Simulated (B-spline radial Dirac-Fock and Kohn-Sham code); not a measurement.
# Relativistic shifts of the levels of Db³¹⁺

System: the Db³¹⁺ ion, [Xe] 4f14 5d6 (predicted ground configuration).

Both columns are ΔSCF binding energies of the configuration average from a radial finite-basis atomic code: non-relativistic Hartree-Fock with a point nucleus, and Dirac-Fock with a finite nucleus and the Coulomb interaction alone, averaged over the two j levels with weights 2j+1.

```
shell  Hartree-Fock (eV)  Dirac-Fock (eV)  shift (eV)  shift (%)
   1s           133811.8         162856.1   +29044.25     +21.71
   2s            24763.4          33009.7    +8246.28     +33.30
   2p            24062.6          26950.8    +2888.29     +12.00
   3s             7258.1           9434.3    +2176.22     +29.98
   3p             6907.5           7755.1     +847.57     +12.27
   3d             6259.6           6234.2      -25.42      -0.41
   4s             2638.4           3277.2     +638.82     +24.21
   4p             2467.5           2713.0     +245.59      +9.95
   4d             2149.3           2143.7       -5.66      -0.26
   4f             1705.4           1642.7      -62.65      -3.67
   5s             1219.8           1422.7     +202.85     +16.63
   5p             1138.4           1215.4      +76.99      +6.76
   5d              997.1            996.3       -0.80      -0.08
```

Relativity binds 1s, 2s, 2p, 3s, 3p, 4s, 4p, 5s, 5p more strongly, among those listed most of all 2s in relative terms, and 3d, 4d, 4f, 5d more weakly, because the contracted s and p shells screen the nucleus better.

Values without a named source are computed, but for edge energies of neutral atoms, which are taken from tables.
